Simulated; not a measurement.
Someone proposes this structure and relaxes it. C6H4, drawn as [CH]C=C=CC#C.

```xyz
10

C     -1.6056     0.7225    -0.2742
C     -2.0613     0.5728     1.1330
C      2.4321    -1.0423     0.8466
C      1.7046    -0.5224     0.0380
C      0.8390     0.0967    -0.9256
C     -0.3834     0.4097    -0.5998
H     -2.2858     1.0968    -1.0273
H     -2.9120    -0.1386     1.1760
H      3.0706    -1.4987     1.5566
H      1.2017     0.3035    -1.9232
```
Charge 0, spin multiplicity 1.

**Question.** Where does a relaxation with PBE-D3(BJ)/def2-TZVP, restricted as run take it?

**Answer.** After 18 energy evaluations the energy has fallen by 97.3 kcal/mol and it rearranges, SMILES C#CC=C1C=C1. Against the intended bonding: Newly counted as bonds: C2–C6 (2.42 → 1.44 Å). The end point (Cs): minimum.

Final geometry:
```xyz
10

C     -1.9134     0.8014    -0.6492
C     -1.6994     0.2460     0.5370
C      2.4181    -1.0565     0.9255
C      1.6123    -0.5233     0.1845
C      0.6970     0.0985    -0.6959
C     -0.5907     0.3197    -0.3727
H     -2.6107     1.2790    -1.3305
H     -2.0930    -0.0500     1.5036
H      3.1243    -1.5258     1.5775
H      1.0553     0.4109    -1.6797
```

Another start of this set ends 14.4 kcal/mol lower at this level (C#CC=C=C=C; Cs). Bonds are judged by distance (1.2 times the sum of covalent radii, 1.32 for bridging hydrogen, 1.5 where pieces are held stiffly; atoms across a flat four-ring of two O, N, S or halogen bridges, and doubly bridged s-block atoms, are not joined).

The first relaxation and Hessian took about 3 core-minutes (a rough figure).
